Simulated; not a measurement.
Reactions of C$_{2}$H$_{9}$AlOSi (`C[SiH](C)[AlH][OH]`).

Program: an electronic-structure code. Geometries: PBE0-D4/def2-TZVP. ΔE: electronic, gas phase. CBS: MP2 limit from def2 TZ/QZ plus the TZ coupled-cluster correction, frozen cores. This one scheme is used for every species. DFT in def2-TZVPP. Triplets are unrestricted, without spin–orbit coupling. For Ge outer-core shells are correlated without core-valence functions, which leaves a few kJ/mol of doubt a bond. Scalar relativity is left out up to krypton. Each species was taken in one conformer, which may not be the lowest.

| reaction | CCSD/CBS(def2) (kJ/mol) | PBE0-D4 (kJ/mol) | MP2/CBS(def2) (kJ/mol) | CCSD(T)/CBS(def2) (kJ/mol) |
| --- | --- | --- | --- | --- |
| `C[SiH](C)[AlH][OH]` + `[OH][Ge][F]` → `C[O][Ge][F]` + `C[SiH2][AlH][OH]` | 91 | 90 | 99 | 91 |
| `C[SiH](C)[AlH][OH]` + `N[SiH3]` → `[OH][AlH][NH][SiH3]` + `C[SiH2]C` | -114 | -97 | -120 | -112 |
| `C[SiH](C)[AlH][OH]` + CH₃NH₂ → `C[NH][AlH][OH]` + `C[SiH2]C` | -100 | -84 | -107 | -99 |
| `C[SiH](C)[AlH][OH]` + H₂ → `C[SiH](C)[AlH2]` + H₂O | 121 | 118 | 133 | 125 |
| `C[SiH](C)[AlH][OH]` + HCl → `C[SiH](C)[AlH][Cl]` + H₂O | -34 | -37 | -36 | -34 |
| `C[SiH](C)[AlH][OH]` → `[CH3][AlH][OH]` + `C[SiH]` | 220 | 243 | 237 | 224 |
| `C[SiH](C)[AlH][OH]` + H₂O → `C[SiH](O)[AlH][OH]` + CH₄ | -89 | -83 | -87 | -87 |
| `C[SiH](C)[AlH][OH]` + H₂ → `C[SiH2][AlH][OH]` + CH₄ | -36 | -33 | -26 | -32 |
| `C[SiH](C)[AlH][OH]` + H₂ → `C[SiH2]C` + `[OH][AlH2]` | -30 | -16 | -25 | -24 |
| `C[SiH](C)[AlH][OH]` → `[CH2]` (triplet) + `C[SiH2][AlH][OH]` | 460 | 469 | 487 | 471 |

Largest T1 diagnostic: 0.015, for `C[O][Ge][F]`.

Wall times of runs on species here (2 to 14 atoms): PBE0-D4/def2-TZVPP single point (20 runs), 0.05 to 4.9 s each; PBE0-D4/def2-TZVP relaxation (20 runs), 0.15 to 96 s each; CCSD(T)/def2-TZVPP single point (20 runs), 0.1 s to 6.2 min each; PBE0-D4/def2-TZVP vibrational analysis (19 runs), 0.15 s to 3.6 min each. They ran on 2 to 4 threads of various AMD EPYC, Arm Neoverse and Intel Xeon processors (where recorded). Some hosts were shared with other jobs. The program was a development build.
